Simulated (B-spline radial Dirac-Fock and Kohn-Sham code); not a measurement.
## Am³⁺: scattering cross sections and density moments

System: Am³⁺, 1s2 2s2 2p6 3s2 3p6 3d10 4s2 4p6 4d10 4f14 5s2 5p6 5d10 5f4 6s2 6p6 6d2 (an excited configuration).

These are calculated numbers from a radial finite-basis atomic code; the model is configuration-average Dirac-Fock orbitals.

| Quantity | Value |
| --- | --- |
| Sum of ⟨r⟩ | 48.88 bohr |
| Sum of ⟨r²⟩ | 56.46 bohr² |
| Sum of ⟨1/r⟩ | 832.81 per bohr |
| Langevin diamagnetic susceptibility | -44.7 × 10⁻⁶ cm³/mol |
| Lamb shielding (α²/3)Σ⟨1/r⟩ | 14780 ppm |

Coherent scattering is the Thomson cross section weighted by f₀², without anomalous dispersion; incoherent scattering is Klein-Nishina weighted by S. The Lamb formula is the non-relativistic shielding expression. Electron correlation is left out.

| hν (keV) | coherent (b) | incoherent (b) | incoherent per electron (b) |
| --- | --- | --- | --- |
| 1 | 5473 | 0.8836 | 0.00960 |
| 5 | 3706 | 8.743 | 0.0950 |
| 8.0478 | 2750 | 13.51 | 0.147 |
| 10 | 2318 | 16.03 | 0.174 |
| 17.4793 | 1340 | 23.30 | 0.253 |
| 20 | 1146 | 25.05 | 0.272 |
| 30 | 677.3 | 29.96 | 0.326 |
| 100 | 108.4 | 37.23 | 0.405 |
